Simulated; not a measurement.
Dispersion coefficients C6 (hartree bohr^6) between ground-configuration atoms and ions, from the Casimir-Polder integral (3/pi) of alpha_A(iw) alpha_B(iw). Calculated with a radial shooting solver on a logarithmic mesh with Libxc functionals: scalar-relativistic Kohn-Sham, LDA (Slater exchange, Perdew-Wang correlation), spin-polarised, spherical densities, finite nucleus; Fermi nuclear charge, rms radius of each element as measured or else 0.836 A^(1/3) + 0.57 fm. Response by self-consistent Sternheimer equations with the Hartree and adiabatic LDA kernel, the relativistic mass of each level held fixed and spin-orbit coupling left out.

C6       Zn    Ga+   Ge2+   As3+   Se4+   Br5+   Kr6+   Rb7+   Sr8+
Zn    257.5
Ga+   144.2  83.53
Ge2+  94.53  55.91  37.93
As3+  67.18  40.34  27.64  20.29
Se4+  50.23  30.52  21.08  15.57  12.00
Br5+  38.90  23.86  16.59  12.31  9.528  7.592
Kr6+  30.92  19.12  13.37  9.963  7.737  6.184  5.050
Rb7+  25.08  15.62  10.97  8.209  6.394  5.124  4.194  3.490
Sr8+  20.68  12.96  9.139  6.861  5.359  4.305  3.531  2.944  2.487

Static polarisabilities (bohr^3): Zn ([Ar] 3d10 4s2) 36.16, Ga+ ([Ar] 3d10 4s2) 16.70, Ge2+ ([Ar] 3d10 4s2) 9.853, As3+ ([Ar] 3d10 4s2) 6.522, Se4+ ([Ar] 3d10 4s2) 4.624, Br5+ ([Ar] 3d10 4s2) 3.434, Kr6+ ([Ar] 3d10 4s2) 2.637, Rb7+ ([Ar] 3d10 4s2) 2.077, Sr8+ ([Ar] 3d10 4s2) 1.670. The combination rule 2 Ca Cb / ((alpha_b/alpha_a) Ca + (alpha_a/alpha_b) Cb) gives 30.16 for Ga+-Se4+, against 30.52 from the integral.

Time and hardware: 9 timed runs behind this took 0.62 to 0.71 s of wall time each (median 0.64 s), on one thread (processor not recorded).
